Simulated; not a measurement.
Harmonic frequencies (cm⁻¹) at PBE0-D4/def2-TZVP from the program: 66, 166, 214, 233, 266, 343, 428, 442, 526, 574, 594, 729, 782, 883, 924, 945, 1030, 1146, 1153, 1201, 1313, 1347, 1388, 1405, 1428, 1472, 1476, 1491, 1495, 1928, 1935, 3027, 3035, 3041, 3106, 3114, 3128, 3132, 3570.

Each molecule was computed in one conformer, which needn't be the lowest.

Task: Which molecule is it?
A. `CC[N](C)[AlH2]`
B. `CC(C)[NH][AlH2]`
C. `CN(C)[CH2][AlH2]`
D. `C[CH2][AlH][CH2]N`

Result: B.

Wall-clock times of runs on species here: PBE0-D4/def2-TZVP vibrational analysis (4 runs), 3 to 5.3 min each. They ran on 4 threads of Arm Neoverse V1 (where recorded). Some shared hosts; development build.
